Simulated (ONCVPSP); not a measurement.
## Debugging a pseudopotential input (neptunium, ONCVPSP 4.0.1)

Command:

```bash
oncvpsp.x < Np.dat > Np.out
```

Input:

```
# ATOM AND REFERENCE CONFIGURATION
# atsym  z   nc   nv     iexc    psfile
  Np 93.00   13    5        4      upf
#
#   n    l    f
    1    0    2.00
    2    0    2.00
    2    1    6.00
    3    0    2.00
    3    1    6.00
    3    2   10.00
    4    0    2.00
    4    1    6.00
    4    2   10.00
    4    3   14.00
    5    0    2.00
    5    1    6.00
    5    2   10.00
    5    3    4.00
    6    0    2.00
    6    1    6.00
    6    2    2.00
    7    0    0.00
#
# PSEUDOPOTENTIAL AND OPTIMIZATION
# lmax
    3
#
#   l,   rc,      ep,       ncon, nbas, qcut
    0    2.30    0.00    3    6    4.70
    1    2.10    0.00    3    6    4.00
    2    2.65    0.00    5    9    4.00
    3    1.90    0.00    5    9    9.20
#
# LOCAL POTENTIAL
# lloc, lpopt,  rc(5),   dvloc0
    4    5    1.30    3.00
#
# VANDERBILT-KLEINMAN-BYLANDER PROJECTORs
# l, nproj, debl
    0    2    1.70
    1    2    2.00
    2    2    2.50
    3    2    0.60
#
# MODEL CORE CHARGE
# icmod, fcfact, rcfact
    3    1.75    1.45
#
# LOG DERIVATIVE ANALYSIS
# epsh1, epsh2, depsh
   -3.00    5.00    0.02
#
# OUTPUT GRID
# rlmax, drl
    6.00    0.01
#
# TEST CONFIGURATIONS
# ncnf
    4
# nvcnf
#   n    l    f
    5
    5    3    4.00
    6    0    2.00
    6    1    6.00
    6    2    1.00
    7    0    2.00
#
    5
    5    3    4.00
    6    0    2.00
    6    1    6.00
    6    2    1.00
    7    0    1.00
#
    5
    5    3    4.00
    6    0    2.00
    6    1    6.00
    6    2    1.00
    7    0    0.00
#
    5
    5    3    3.00
    6    0    2.00
    6    1    6.00
    6    2    2.00
    7    0    2.00
#
```

This is an input that runs to its end, with one change: occupation of the last valence shell set to 0.00. The unchanged file is no sound one. Note: ghosts flagged at negative energy: s at -43.9 eV; GHOST(+) flagged for p at 74.9 eV, d at 139.9 eV. A true bound ghost makes a file unfit for plane-wave use.

How does the run end?

The program refuses the input: "test_data: f <= 0.0, reference configuration line 18".

```
ONCVPSP  (Optimized Norm-Conservinng Vanderbilt PSeudopotential)
scalar-relativistic version 4.0.1

test_data: f <= 0.0, reference configuration line  18
ERROR: test_data found   1 ERROR; stopping
```
